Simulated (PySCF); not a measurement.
Species: Hf(C5H4B(OH)2)Cl3, C5H6BCl3HfO2 (singlet state).
Geometry (PBE0-D3(BJ)/def2-SVP, Å), atoms numbered from 1 in this order:
```
atom  x, y, z in Å
Hf1    0.3309    0.9930   -1.3476
C2    -0.1543   -0.3828    0.6400
B3     0.0615   -1.9197    0.4433
O4     1.3403   -2.3787    0.5171
O5    -1.0453   -2.6750    0.2189
C6    -1.3547    0.3355    0.3588
C7    -1.1241    1.7105    0.5739
C8     0.2243    1.8650    0.9909
C9     0.8144    0.5805    1.0410
H10    1.4564   -3.3201    0.3610
H11   -0.8870   -3.6016    0.0187
H12   -2.2813   -0.1170    0.0043
H13   -1.8416    2.5152    0.4200
H14    0.7195    2.8108    1.2126
H15    1.8480    0.3598    1.3044
Cl16   2.6488    1.3563   -1.5889
Cl17  -0.6977    2.8134   -2.4409
Cl18  -0.1144   -0.9281   -2.6498
```

Computed with PySCF 2.14.0, density-fitted response routines, TDDFT B3LYP/def2-SVPD, vertical, gas phase, core orbitals frozen in the response, def2 core potentials past Kr. Spin–orbit coupling is left out.

Transition dipole moments from the ground state, in atomic units and in the frame of the coordinates above (overall signs are arbitrary), for the states with f of 0.002 or more among the lowest 7:

| state | E (eV) | μx | μy | μz |
| --- | --- | --- | --- | --- |
| S1 | 4.585 | 0.097 | 0.270 | -0.064 |
| S2 | 4.651 | -0.199 | -0.026 | 0.225 |
| S3 | 4.820 | -0.219 | 0.373 | -0.103 |
| S4 | 4.880 | 0.175 | 0.326 | 0.191 |
| S5 | 5.104 | -0.413 | 0.176 | -0.125 |
| S6 | 5.156 | 0.089 | 0.490 | 0.015 |
| S7 | 5.660 | 0.101 | -0.501 | -0.026 |

(1) What oscillator strength does each state have?

(2) Which bond between heavy atoms lies closest to the direction of the S7 transition dipole?

(3) What angle do the transition dipoles of S4 and S5 make?

(4) How is the summed strength of these states shared among x, y and z?

(5) What peak molar absorption coefficient would the strongest computed level give as a lone Gaussian band 0.4 eV wide at half height?

Results:

(1) f = (2/3) ΔE |μ|² with ΔE in hartree (27.2114 eV).

```csv
state,|μ|² (au),|μ| (D),f
S1,0.086,0.75,0.010
S2,0.091,0.77,0.010
S3,0.198,1.13,0.023
S4,0.173,1.06,0.021
S5,0.217,1.18,0.027
S6,0.248,1.27,0.031
S7,0.262,1.30,0.036
```

(2) C2–B3, at 5° from it; next C8–C9 at 14°.

(3) |cos θ| = |μa·μb| / (|μa| |μb|) = 0.20, so θ ≈ 78° (taken between 0 and 90°, since the signs are arbitrary).

(4) (2/3) Σ ΔE μα² gives 0.039 for x, 0.106 for y and 0.014 for z, 0.159 in all.

(5) ε(max) = 2.175×10⁸ f / FWHM, with the width in cm⁻¹. S7: 2.175×10⁸ × 0.0364 / 3226 ≈ 2500 L mol⁻¹ cm⁻¹.

The run took 3.5 min (with the writing of density and orbital grids) on one thread of an Arm Neoverse V1, shared host, and the process peaked at 1.6 GiB of memory.
